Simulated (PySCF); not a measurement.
**A basis-limit estimate, worked out**

An elementary step of CH4BF2N, singlet (BHF₂ ([F][BH][F]) + CH₃N ([CH2][NH]) → CH₄BF₂N ([CH3][NH][B]([F])[F]); bonds formed: H2–C6; dative contacts that become bonds: B1–N5; bonds broken: B1–H2). “Start” is the structure reached by relaxing down from the saddle towards the reactants; PBE0-D4/def2-TZVP structures. The saddle:

B1  (-0.493, -0.811, 0.153)
H2  (0.722, -0.947, 0.542)
F3  (-0.759, -1.660, -0.867)
F4  (-1.312, -0.822, 1.244)
N5  (-0.563, 0.789, -0.398)
C6  (0.737, 0.683, -0.311)
H7  (-0.952, 1.361, 0.345)
H8  (1.354, 1.247, 0.393)
H9  (1.266, 0.160, -1.103)
(Å)

Program: PySCF 2.14 with density fitting (its default auxiliary sets; JK sets also for MP2 and CCSD(T)). Basis: def2-TZVPP and def2-QZVPP. Cores are frozen in the correlated methods.

Energies in eV:

| quantity | saddle | start |
| --- | --- | --- |
| Hartree–Fock, triple zeta (X = 3) | -8663.81201 | -8665.60093 |
| Hartree–Fock, quadruple zeta (X = 4) | -8664.20155 | -8665.98743 |
| MP2 correlation, X = 3 | -26.74525 | -26.55897 |
| MP2 correlation, X = 4 | -28.97004 | -28.78840 |
| CCSD(T) correlation, X = 3 | -28.36494 | -28.18708 |

Problem. Work out the barrier at the basis limit: extrapolate Hartree–Fock as E(X) = E∞ + A exp(−7.88 √X) and the MP2 correlation as E(X) = E∞ + B X^−2.97 (the exponents that Neese and Valeev fitted for def2-TZVPP and QZVPP), then add CCSD(T) − MP2 in triple zeta.

Solution. Each step is linear, so take the differences first (saddle − start): Hartree–Fock 1.78892 (X = 3) and 1.78588 (X = 4); MP2 correlation -0.18628 and -0.18164; CCSD(T) correlation -0.17786.
Two points give E∞ = E(4) + w [E(4) − E(3)], with w = 1/(exp(7.88 (2 − √3)) − 1) = 0.1377 for Hartree–Fock and w = 1/((4/3)^2.97 − 1) = 0.7407 for the correlation.
Hartree–Fock: 1.78588 + 0.1377 × (-0.00304) = 1.7855 eV.
MP2 correlation: -0.18164 + 0.7407 × 0.00464 = -0.1782 eV.
CCSD(T) − MP2: -0.17786 − (-0.18628) = 0.0084 eV.
Sum: 1.7855 + (-0.1782) + 0.0084 = 1.6157 eV, or 37.26 kcal/mol. Plain CCSD(T) in triple zeta gives 1.6111 eV, so the larger basis shifts the result by 0.0046 eV.

No T1 diagnostic of these runs exceeds 0.017.

Labels in which every atom is bracketed show which atoms are joined, not bond orders.

For scale, one of the runs: CCSD(T)/def2-TZVPP, 211 basis functions, launched by `OMP_NUM_THREADS=4 python run.py`. Hardware: 4 CPU threads of an Arm Neoverse V2, shared host. Wall time 12 min; peak host memory 3.8 GiB.
